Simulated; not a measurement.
Reaction (redistribution): `[CH3][In]([F])[c]1ccccc1` + `[Li][OH]` → `[CH3][In]([OH])[F]` + `[Li][c]1ccccc1`

Isolated molecules relaxed with PBE0-D4/def2-TZVP; ΔE leaves out vibrations. CCSD(T)/CBS adds triple-zeta CCSD(T) − MP2 to the extrapolated MP2 energy (def2 sets, frozen cores). Elements past krypton have def2 core potentials. For In, Li outer-core shells are correlated without core-valence functions, which leaves a few kJ/mol of doubt a bond. Each species was taken in one conformer, which may not be the lowest.

| species | HF/def2-SVP energy (Eh) |
| --- | --- |
| `[CH3][In]([F])[c]1ccccc1` | -558.12023 |
| `[Li][OH]` | -82.84816 |
| `[CH3][In]([OH])[F]` | -403.56288 |
| `[Li][c]1ccccc1` | -237.36144 |

Work out ΔE.

ΔE = (-403.56288) + (-237.36144) − (-558.12023) − (-82.84816) = 0.04407 Eh = +115.7 kJ/mol. CCSD(T)/CBS gives +124.9 kJ/mol.

Largest T1 diagnostic among the species: 0.016.

At CCSD(T), def2-SVP lies −5.3 kJ/mol from the extrapolated value and def2-TZVPP −3.9 kJ/mol. Leaving LDA and LC-ωPBE aside and taking each functional with its dispersion term where it has one, the values, not all of them listed here, spread over 16.6 kJ/mol, from B97M-V to BHLYP-D4. LDA lies +13.0 kJ/mol from PBE without D4. The D4 term adds +6.8 kJ/mol with B3LYP and +4.1 kJ/mol with PBE0; it sums over pairs of atoms, weighted by their polarisabilities, and B3LYP, whose exchange is more repulsive, gets the larger term.

B3LYP here is the variant with VWN-RPA as its local correlation; programs differ in this.

Wall times of runs on species here (3 to 17 atoms): PBE0-D4/def2-TZVPP single point (4 runs), 0.51 to 3.8 s each on 2 to 4 threads, plus one NVIDIA H100 GPU for one of the runs; PBE0-D4/def2-TZVP vibrational analysis (3 runs), 5.5 s to 2.6 min each on 2 to 4 threads. The processor was AMD EPYC 7R13 (where recorded). Some hosts and some GPUs were shared, and the program was a development build.
